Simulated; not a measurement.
Species: Fl. Configuration: [Rn] 5f14 6d9.5 7s2 7p2 7d0.5 (fractional occupations, a model configuration). Calculated with a radial shooting solver on a logarithmic mesh with Libxc functionals: Dirac Kohn-Sham, HCTH/407, spin-unpolarised, spherical densities, finite nucleus; open shells fill j = l - 1/2 first; Fermi nuclear charge, rms radius 6.1 fm (estimated from 0.836 A^(1/3) + 0.57 fm).

Normalised radial functions P(r) = r R(r) (large component), r in bohr:

```
   r/bohr * 6d3/2 (the largest magnitude, 0.94, reaches the edge; | marks zero)
0.0004402                             *
0.0005292                             *
0.0006361                             *
0.0007646                             *
0.0009117                             *
 0.001096                             *
 0.001317                             *
 0.001583                             *
 0.001903                             *
 0.002288                             *
  0.00275                             *
 0.003305                             *
 0.003941                             *
 0.004738                             *
 0.005695                             *
 0.006845                             *
 0.008228                             *
  0.00989                             *
  0.01189                             |*
  0.01429                             |*
  0.01704                             |*
  0.02048                             | *
  0.02462                             |  *
  0.02959                             |   *
  0.03557                             |    *
  0.04276                             |     *
  0.05139                             |      *
  0.06178                             |      *
  0.07367                             |      *
  0.08855                             |    *
   0.1064                             |*
   0.1279                          *  |
   0.1538                      *      |
   0.1848                   *         |
   0.2222                     *       |
   0.2671                          *  |
   0.3185                             |    *
   0.3828                             |           *
   0.4601                             |             *
   0.5531                             |         *
   0.6648                             *
   0.7991                 *           |
   0.9606       *                     |
    1.155  *                          |
    1.377  *                          |
    1.655      *                      |
    1.989            *                |
    2.391                  *          |
    2.874                       *     |
    3.455                          *  |
    4.153                            *|
    4.992                             *
    5.952                             *
    7.155                             *
      8.6                             *
    10.34                             *
    12.43                             *
    14.94                             *
    17.95                             *
    21.58                             *
    25.73                             *
    30.93                             *
    37.18                             *
    44.69                             *
```

6d3/2: eigenvalue -21.569 eV, 3 radial nodes at r = 0.112, 0.286, 0.664 bohr, <r> = 1.47 bohr, 90 % of the charge inside 2.18 bohr.

Timing: the calculation behind this took 2.3 s on one thread (processor not recorded).
